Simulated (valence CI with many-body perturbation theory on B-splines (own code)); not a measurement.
# Sg²⁴⁺: calculated level list

Level of theory: relativistic CI+MBPT: four valence electrons over a frozen Dirac-Fock core [Xe] 4f14 5d10, a basis of 7 s, 7 p, 7 d, 7 f, 4 g, 2 h functions for each j, with the one-electron correlation potential Σ1, the two-electron term Σ2, the three-electron term Σ3, Breit, model QED; selected CI, second order for the rest, scaled by the run's own slope (own B-spline code, finite nucleus).

No measured spectrum was set against this ion. As an estimate, terms of the open shell hold to a few per cent of their energy, and close levels can change places; configurations with another count of f electrons can be misplaced by thousands of cm⁻¹. The start configuration was taken from a lighter ion of the sequence.

Levels 136 to 180 of 198, with energies above the lowest level, (5f5/2^2 6s^2) J=4. "Leading %" is the weight of the configuration and term that name the level; weights of strongly mixed levels are sums over their largest components and can fall short. In the jj column 3d3/2^4 stands for four electrons in 3d with j = 3/2. Lifetimes count E1, E2, E3, M1 and M2 decay at the calculated energies, and are blank where another channel may lead or the interval is too uncertain; long ones can be off by a factor of two.

```
No.  Configuration  Term   J  E (eV)  Leading %      g  Lifetime               Leading jj
136            5f⁴    ³K   7  30.071         58  1.038   2.76 μs     5f5/2 5f7/2^3 (87 %)
137            5f⁴    ³H   5  30.125         44  1.084    701 ns   5f5/2^2 5f7/2^2 (72 %)
138          5f³6s   ³F°   2  30.202         83  0.735    644 ns  5f5/2 5f7/2^2 6s (54 %)
139            5f⁴    ³I   5  30.206         34  1.007    455 ns   5f5/2^2 5f7/2^2 (66 %)
140            5f⁴    ³G   3  30.269         37  1.004    542 ns   5f5/2^2 5f7/2^2 (81 %)
141            5f⁴    ³G   4  30.323         53  1.045    638 ns   5f5/2^2 5f7/2^2 (76 %)
142          5f³6s   ³F°   3  30.467         66  1.072    590 ns  5f5/2 5f7/2^2 6s (50 %)
143            5f⁴    ⁵I   8  30.630         38  1.081   6.11 μs     5f5/2 5f7/2^3 (74 %)
144            5f⁴    ³F   2  30.665         39  1.025    403 ns   5f5/2^2 5f7/2^2 (76 %)
145          5f³6s   ³F°   4  30.702         67  1.205    808 ns        5f7/2^3 6s (78 %)
146            5f⁴    ⁵D   3  30.713         30  1.117    501 ns   5f5/2^2 5f7/2^2 (69 %)
147            5f⁴    ¹L   8  31.267         54  1.058    560 ns   5f5/2^2 5f7/2^2 (91 %)
148            5f⁴    ⁵D   0  31.274         48           980 ns   5f5/2^2 5f7/2^2 (85 %)
149            5f⁴    ³K   7  31.572         62  1.057    573 ns   5f5/2^2 5f7/2^2 (95 %)
150          5f³6s   ¹F°   3  31.907         71  1.008    322 ns        5f7/2^3 6s (65 %)
151            5f⁴    ³F   3  32.016         49  1.119    735 ns   5f5/2^2 5f7/2^2 (52 %)
152            5f⁴    ³G   4  32.196         52  1.033    869 ns     5f5/2 5f7/2^3 (64 %)
153            5f⁴    ³H   5  32.207         45  1.077    337 ns   5f5/2^2 5f7/2^2 (64 %)
154            5f⁴    ³H   6  32.247         41  1.082    858 ns   5f5/2^2 5f7/2^2 (55 %)
155            5f⁴    ³D   1  32.275         52  0.793    747 ns     5f5/2 5f7/2^3 (92 %)
156            5f⁴    ³P   2  32.297         39  1.242    826 ns     5f5/2 5f7/2^3 (85 %)
157            5f⁴    ³L   9  32.468         71  1.080   6.78 μs    5f5/2 5f7/2^3 (100 %)
158            5f⁴    ³G   4  32.588         27  1.042    191 ns   5f5/2^2 5f7/2^2 (63 %)
159            5f⁴    ³I   5  32.713         31  1.072    960 ns     5f5/2 5f7/2^3 (80 %)
160            5f⁴    ³F   3  32.800         43  1.161    945 ns     5f5/2 5f7/2^3 (68 %)
161            5f⁴    ³H   6  33.005         40  1.075    842 ns     5f5/2 5f7/2^3 (54 %)
162            5f⁴    ³P   2  33.087         30  1.114    213 ns   5f5/2^2 5f7/2^2 (66 %)
163        5f6s²6p    ³G   3  33.322         71  0.825    284 ns  5f5/2 6s^2 6p1/2 (99 %)
164            5f⁴    ³P   1  33.374         54  1.201    166 ns   5f5/2^2 5f7/2^2 (76 %)
165            5f⁴    ³I   7  33.856         46  1.058   1.21 μs     5f5/2 5f7/2^3 (95 %)
166            5f⁴    ³F   4  33.954         25  1.133    207 ns     5f5/2 5f7/2^3 (63 %)
167            5f⁴    ¹N  10  34.318         58  1.040   22.9 μs     5f5/2 5f7/2^3 (91 %)
168            5f⁴    ¹G   4  34.576         42  1.093    548 ns     5f5/2 5f7/2^3 (72 %)
169            5f⁴    ³H   6  34.643         44  1.122    570 ns     5f5/2 5f7/2^3 (57 %)
170        5f6s²6p    ³F   2  34.774         47  0.875    251 ns  5f5/2 6s^2 6p1/2 (98 %)
171            5f⁴    ¹D   2  34.873         43  1.041    289 ns     5f5/2 5f7/2^3 (64 %)
172            5f⁴    ³G   3  35.049         57  0.900    478 ns     5f5/2 5f7/2^3 (80 %)
173            5f⁴    ³H   5  35.049         40  1.083    369 ns     5f5/2 5f7/2^3 (76 %)
174            5f⁴    ³H   4  35.049         29  1.059    417 ns     5f5/2 5f7/2^3 (64 %)
175            5f⁴    ¹I   6  35.152         39  1.045    828 ns     5f5/2 5f7/2^3 (85 %)
176            5f⁴    ³G   5  35.413         53  1.104    314 ns     5f5/2 5f7/2^3 (66 %)
177            5f⁴    ¹D   2  35.806         37  0.999    252 ns   5f5/2^2 5f7/2^2 (52 %)
178            5f⁴    ³G   3  35.919         31  1.082    341 ns     5f5/2 5f7/2^3 (80 %)
179        5f²6s6p   ⁵I°   4  36.133         56  0.721   1.28 ns  5f5/2^2 6s 6p1/2 (98 %)
180            5f⁴    ³K   8  36.150         45  1.064    779 ns     5f5/2 5f7/2^3 (59 %)
```

Where two levels of one J and parity lie close, their mixing, g and order are uncertain.

Timing: the calculation behind this took 4.5 min on one thread of Intel Xeon at 2.3 GHz. The host was shared, so the time is rough.
